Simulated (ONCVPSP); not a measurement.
## Which change was made? (U, ONCV)

ONCVPSP 4.0.1 input, shortened (lines: element, Z, core and valence counts, functional; n l f; lmax; l rc ep ncon nbas qcut; lloc lpopt rc5 dvloc0; l nproj debl; icmod fcfact rcfact), LDA (Perdew-Zunger), scalar-relativistic:

```
  U 92.00   13    5        3      upf
    1    0    2.00
    2    0    2.00
    2    1    6.00
    3    0    2.00
    3    1    6.00
    3    2   10.00
    4    0    2.00
    4    1    6.00
    4    2   10.00
    4    3   14.00
    5    0    2.00
    5    1    6.00
    5    2   10.00
    5    3    3.00
    6    0    2.00
    6    1    6.00
    6    2    1.50
    7    0    1.50
    3
    0    2.70    0.00    4    7    4.50
    1    2.10    0.00    4    7    4.10
    2    3.35    0.00    5    9    4.30
    3    1.70    0.00    4    8    8.60
    4    5    1.30    0.00
    0    2    3.60
    1    1    2.20
    2    2    3.80
    3    3    0.50
    3    2.50    1.15
```

Cutoffs, loose and tight: the cutoffs (Ha) at which the residual kinetic energy of the hardest occupied pseudo-wave falls to 1 and 0.1 mHa per electron. They do not see the model core or the augmentation charge, which bear on the density cutoff. Test errors are all-electron minus pseudo excitation energies from the reference, over the configurations 5f3 6s2 6p6 6d1 7s2; 5f3 6s2 6p6 6d1 7s1; 5f3 6s2 6p6 6d1 7s0; 5f3 6s2 6p6 6d1 7s0 7p1; variants that change the core or the reference have their own tests. The largest error is taken over the tests solved by every variant that gives reliable tests at all, those not shown here included: 5f3 6s2 6p6 6d1 7s0; 5f3 6s2 6p6 6d1 7s1; 5f3 6s2 6p6 6d1 7s2.

The base gives: outcome: generated; cutoff, loose: 33 Ha; cutoff, tight: 41 Ha; bound ghosts: s, p, f; GHOST(+) flags above zero: d; largest test error (meV): -8.8.

Problem. After one change the result is: outcome: generated; cutoff, loose: 29 Ha; cutoff, tight: 33 Ha; bound ghosts: s; GHOST(+) flags above zero: d; largest test error (meV): -12. Which change was it?
A. all radii but the core radius scaled by about 1.18 (s 3.18, p 2.46, d 3.94, f 2.00 bohr); local potential polynomial inside 1.52 bohr (lpopt 5, dvloc0 0 Ha)
B. f: ncon 3, nbas 7
C. f: qcut 12.1

Solution. A. The others give: f: ncon 3, nbas 7 → outcome: generated; cutoff, loose: 32 Ha; cutoff, tight: 36 Ha; bound ghosts: s, p; GHOST(+) flags above zero: d, f; largest test error (meV): -9.0 | f: qcut 12.1 → outcome: generated; cutoff, loose: 46 Ha; cutoff, tight: 52 Ha; bound ghosts: s, p; GHOST(+) flags above zero: d; largest test error (meV): -8.7.

Timing: 4 timed runs behind this took 6.1 to 6.6 s of wall time each, on one thread (processor not recorded).
